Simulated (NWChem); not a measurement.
|  | SMILES | formula | geometry optimised at |
|---|---|---|---|
| A | O=CO[Si@@H](F)Cl | CH2ClFO2Si | PBE0/def2-SVP |
| B | N#C/N=C\[SiH3] | C2H4N2Si | PBE0/def2-SVP |
| C | o1ccc(O)c1 | C4H4O2 | PBE0/def2-SVP |
| D | FC(F)[Si@H](F)Cl | CH2ClF3Si | PBE0/def2-SVP |

Rank by dipole moment, lowest first, as NWChem gives it at Hartree-Fock/pcseg-2. Flexible species stand in one conformer each, which need not be the lowest.

A (1.51 D), C (2.22 D), D (2.69 D), B (5.26 D)
